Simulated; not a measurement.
Computed with an electronic-structure code on PBE0-D4/def2-TZVP structures; ΔE is electronic, products minus reactants. CBS: MP2 limit from def2 TZ/QZ plus the TZ coupled-cluster correction, frozen cores. This one scheme is used for every species. DFT in def2-TZVPP. One conformer a species, not always the lowest.

Consider the ligand exchange at the Si–F bond: `F[SiH2]OC[SiH3]` + NH₃ → `N[SiH2]OC[SiH3]` + H–F.

`F[SiH2]OC[SiH3]`:

Z-matrix (Å, degrees):
```
Si
O 1 1.626
F 1 1.597 2 110.9
H 1 1.483 2 110.5 3 -117.3
H 1 1.474 2 106.8 3 117.9
C 2 1.425 1 124.1 3 69.2
Si 6 1.891 2 109.0 1 162.0
H 6 1.096 2 110.1 1 -77.1
H 6 1.099 2 110.9 1 41.0
H 7 1.484 6 109.9 2 59.7
H 7 1.488 6 108.5 2 179.5
H 7 1.485 6 109.7 2 -60.9
```

NH₃:

Z-matrix (Å, degrees):
```
N
H 1 1.013
H 1 1.013 2 107.1
H 1 1.013 2 107.1 3 -114.5
```

`N[SiH2]OC[SiH3]`:

Z-matrix (Å, degrees):
```
Si
O 1 1.653
N 1 1.699 2 112.6
H 1 1.487 2 108.1 3 -119.9
H 1 1.487 2 108.2 3 119.9
C 2 1.419 1 120.6 3 179.6
H 3 1.007 1 120.9 2 74.7
H 3 1.007 1 121.0 2 -74.2
Si 6 1.888 2 108.7 1 -179.4
H 6 1.100 2 111.2 1 -58.7
H 6 1.100 2 111.1 1 59.8
H 9 1.489 6 109.1 2 -180.0
H 9 1.486 6 110.0 2 60.3
H 9 1.486 6 110.0 2 -60.3
```

H–F:

Z-matrix (Å, degrees):
```
F
H 1 0.920
```

```json
{"level": "ωB97M-V", "ΔE (kJ/mol)": "90.0"}
{"level": "r2SCAN", "ΔE (kJ/mol)": "93.1"}
{"level": "HF/def2-TZVPP", "ΔE (kJ/mol)": "103.3"}
{"level": "HF/CBS(def2)", "ΔE (kJ/mol)": "105.1"}
```

(1) What does CCSD(T)/CBS give? (Best estimate.)

Largest T1 diagnostic among the species: 0.012.

Answers

(1) Computed: +88.3 kJ/mol. The listed levels differ from it by 1.7, 4.8, 15.0, 16.8 kJ/mol.

The D4 term adds −5.2 kJ/mol with B3LYP and −2.9 kJ/mol with PBE0; it sums over pairs of atoms, weighted by their polarisabilities, and B3LYP, whose exchange is more repulsive, gets the larger term. In def2-TZVPP, CCSD(T) changes the Hartree–Fock value by −14.4 kJ/mol (the triples alone add −1.9 kJ/mol) and MP2 changes it by −16.6 kJ/mol.

B3LYP here is the variant with VWN-RPA as its local correlation; programs differ in this.

CCSD(T)/CBS has its own doubt, a few kJ/mol and more with outer-core shells, so smaller differences from it don't rank the levels.

Wall-clock times of runs on species here (2 to 14 atoms): B97M-V/def2-TZVPP single point (2 runs), 0.45 to 1.2 s each on 2 threads; PBE0-D4/def2-TZVPP single point (4 runs), 0.15 to 3.8 s each on 2 to 4 threads; PBE0-D4/def2-TZVP vibrational analysis (2 runs), 1.2 to 7.5 s each on 2 threads; wB97M-V/def2-TZVPP single point (4 runs), 0.55 to 14 s each on 2 to 4 threads; PBE0-D4/def2-TZVP relaxation (4 runs), 0.76 s to 2.1 min each on 2 to 4 threads; CCSD(T)/def2-TZVPP single point (4 runs), 0.25 s to 8.6 min each on 2 to 4 threads. They ran on various AMD EPYC and Arm Neoverse processors (where recorded). Some hosts were shared with other jobs. The program was a development build.
